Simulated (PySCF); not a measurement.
## Finite-field polarisability of P⁺ (phosphorus, charge +1)

[Ne] 3s2 3p2, high-spin 3P determinant. Calculation: PySCF 2.14, in dyall-av2z; the non-relativistic Hamiltonian (point nucleus). Frozen: [Ne]. Energy changes in a uniform field (μhartree):

```csv
axis,F (au),HF,MP2,CCSD,CCSD(T)
x,0.0038,-102.472,-97.816,-96.299,-96.408
x,0.0076,-409.904,-391.290,-385.220,-385.655
y,0.0037,-102.142,-98.448,-96.651,-96.724
y,0.0074,-408.670,-393.903,-386.719,-387.009
```

By symmetry the remaining axis equals y.

**Question.** Derive α along x at CCSD(T) from the two fields.

**Answer.** With ΔE = −αF²/2 − γF⁴/24, α = −(16 ΔE(F) − ΔE(2F))/(6F²) = 13.35 bohr³.

**Question.** And the mean polarisability at each level?

**Answer.** The components xx, yy, zz at CCSD(T) are 13.35, 14.13, 14.13, the third axis being equal by symmetry to one of the two computed. Means: HF 14.68, MP2 14.10, CCSD 13.86, CCSD(T) 13.87 bohr³.

A double-zeta set is small for polarisabilities.
